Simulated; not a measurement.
The numbers below are computed, except where a source is named.
Ac+, 88 electrons, occupied as [Rn] 7s2.

Level of theory: scalar-relativistic Kohn-Sham, LDA (Slater exchange, VWN5 correlation), spin-polarised, spherical densities, point nucleus; hard spherical wall at 5 bohr (a radial shooting solver on a logarithmic mesh with Libxc functionals).

Energy parts (hartree):
part                       energy
total                 -25690.3527
kinetic                29844.7741
electron-nucleus      -64726.6104
Hartree                 9623.3194
exchange-correlation    -431.8359

Orbitals (lengths in bohr, moments of r in powers of bohr):
\begin{tabular}{lrrr}
orbital & occ. & eigenvalue (hartree) & <r^4> \\ \hline
1s & 2 & -3933.920 & 2.330e-07 \\
2s & 2 & -726.3811 & 0.00003244 \\
2p & 6 & -609.9487 & 0.00002867 \\
3s & 2 & -181.2191 & 0.001150 \\
3p & 6 & -148.6327 & 0.001341 \\
3d & 10 & -118.9443 & 0.001032 \\
4s & 2 & -45.09260 & 0.02376 \\
4p & 6 & -34.43764 & 0.03264 \\
4d & 10 & -23.24433 & 0.04168 \\
4f & 14 & -11.19294 & 0.05190 \\
5s & 2 & -9.79228 & 0.4564 \\
5p & 6 & -6.56784 & 0.7604 \\
5d & 10 & -3.08149 & 1.698 \\
6s & 2 & -1.64491 & 11.74 \\
6p & 6 & -0.89146 & 26.79 \\
6d & 0 & -0.17523 & 75.36 \\
7s & 2 & -0.14059 & 120.9 \\
7p & 0 & 0.16510 & 143.3 \\
\end{tabular}

The highest occupied level is 7s at -3.826 eV. The configuration is held as typed, so some empty levels lie below it. The pressure on the wall is 34.4 GPa. The density falls to 0.001 e/bohr^3 at r = 4.42 bohr.

Cost: the calculation behind this needed 0.36 s (wall time) on one thread (processor not recorded).
